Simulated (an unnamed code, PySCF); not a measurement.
Energy difference R1 + R2 → P1, each structure at its B3LYP-D3(BJ)/def2-TZVP stationary point, reached from a drawn start (curvature not checked).
R1, H2O (SMILES O) (charge 0, multiplicity 1):
```xyz
3

O      0.00000     0.00000     0.38961
H      0.00000     0.76499    -0.19486
H      0.00000    -0.76499    -0.19486
```
P1, GeH8O2Sn (SMILES O.[GeH3][O][SnH3]) (charge 0, multiplicity 1):
```json
[
 {"atom": "O", "x (Å)": "-0.3868", "y (Å)": "-0.0095", "z (Å)": "-0.0408"},
 {"atom": "Ge", "x (Å)": "-1.8008", "y (Å)": "0.1699", "z (Å)": "1.0326"},
 {"atom": "H", "x (Å)": "-1.4922", "y (Å)": "-0.4708", "z (Å)": "2.4014"},
 {"atom": "H", "x (Å)": "-2.9572", "y (Å)": "-0.5572", "z (Å)": "0.3287"},
 {"atom": "H", "x (Å)": "-2.1134", "y (Å)": "1.6692", "z (Å)": "1.2134"},
 {"atom": "Sn", "x (Å)": "1.4844", "y (Å)": "0.6323", "z (Å)": "0.2530"},
 {"atom": "H", "x (Å)": "1.3373", "y (Å)": "1.7374", "z (Å)": "1.5619"},
 {"atom": "H", "x (Å)": "1.9406", "y (Å)": "1.4254", "z (Å)": "-1.1826"},
 {"atom": "H", "x (Å)": "2.4308", "y (Å)": "-0.7172", "z (Å)": "0.6744"},
 {"atom": "O", "x (Å)": "0.8181", "y (Å)": "-1.5164", "z (Å)": "-1.9675"},
 {"atom": "H", "x (Å)": "0.0900", "y (Å)": "-1.1729", "z (Å)": "-1.4179"},
 {"atom": "H", "x (Å)": "0.6491", "y (Å)": "-1.1902", "z (Å)": "-2.8566"}
]
```
R2: GeH6OSn (SMILES [GeH3][O][SnH3]), charge 0, multiplicity 1.

P less R. No zero-point or thermal terms; no spin–orbit coupling. One arrangement of each flexible species, with no search for the lowest. No counterpoise correction.

Cores are frozen in the correlated methods. In cc and def2 sets filled d and f shells under p-block atoms count as core.

The values were computed with the unnamed code (Gaussian orbitals); PySCF for the D3/D4 terms. Each number belongs to the level named beside it. Elements past Kr take the def2 small-core potentials, without spin–orbit coupling.

One of these levels gives -9.04 kcal/mol for the reaction energy. Which one is it?
(A) PBE/def2-TZVPPD
(B) MP2/def2-SVPD
(C) BLYP-D4/def2-TZVPPD

B, MP2/def2-SVPD. The others give -6.06 (PBE/def2-TZVPPD), -7.02 (BLYP-D4/def2-TZVPPD)

The unnamed code is a program for electronic structure.
